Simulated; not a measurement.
Values are calculated unless marked as measured or tabulated.
Species: Np4+. Configuration: [Rn] 5f3 (the NIST ground configuration). Code: a radial shooting solver on a logarithmic mesh with Libxc functionals. Model: Dirac Kohn-Sham, LDA (Slater exchange, Perdew-Zunger correlation), spin-unpolarised, spherical densities, finite nucleus; open shells fill j = l - 1/2 first; Fermi nuclear charge, rms radius 5.7436 fm.

Unscreened Slater integrals over Kohn-Sham orbitals (hartree). Large and small components are both included. Empty in this configuration: 5f7/2.

integral           value
F0(5f5/2,5f5/2)  0.71685
F2(5f5/2,5f5/2)  0.35877
F4(5f5/2,5f5/2)  0.23430
F0(5f5/2,6p3/2)  0.57653
F2(5f5/2,6p3/2)  0.25889
G2(5f5/2,6p3/2)  0.16831
G4(5f5/2,6p3/2)  0.12579
F0(5f5/2,6p1/2)  0.62695
G2(5f5/2,6p1/2)  0.22279
F0(5f5/2,6s1/2)  0.66573
G3(5f5/2,6s1/2)  0.21637
F0(5f5/2,5f7/2)  0.70952
F2(5f5/2,5f7/2)  0.35494
F4(5f5/2,5f7/2)  0.23170
G2(5f5/2,5f7/2)  0.35455
G4(5f5/2,5f7/2)  0.23149
G6(5f5/2,5f7/2)  0.16982
F0(6p3/2,6p3/2)  0.51286
F2(6p3/2,6p3/2)  0.28249
F0(6p3/2,6p1/2)  0.54139
G2(6p3/2,6p1/2)  0.28082
F0(6p3/2,6s1/2)  0.56116
G1(6p3/2,6s1/2)  0.33580
F0(6p3/2,5f7/2)  0.57323
F2(6p3/2,5f7/2)  0.26060
G2(6p3/2,5f7/2)  0.17371
G4(6p3/2,5f7/2)  0.12916
F0(6p1/2,6p1/2)  0.57814
F0(6p1/2,6s1/2)  0.60433
G1(6p1/2,6s1/2)  0.41689
F0(6p1/2,5f7/2)  0.62259
G4(6p1/2,5f7/2)  0.16488
F0(6s1/2,6s1/2)  0.63577
F0(6s1/2,5f7/2)  0.66043
G3(6s1/2,5f7/2)  0.21897
F0(5f7/2,5f7/2)  0.70243
F2(5f7/2,5f7/2)  0.35142
F4(5f7/2,5f7/2)  0.22936
F6(5f7/2,5f7/2)  0.16822

Cost: the run behind this needed 0.25 s of wall time on one thread (processor not recorded).
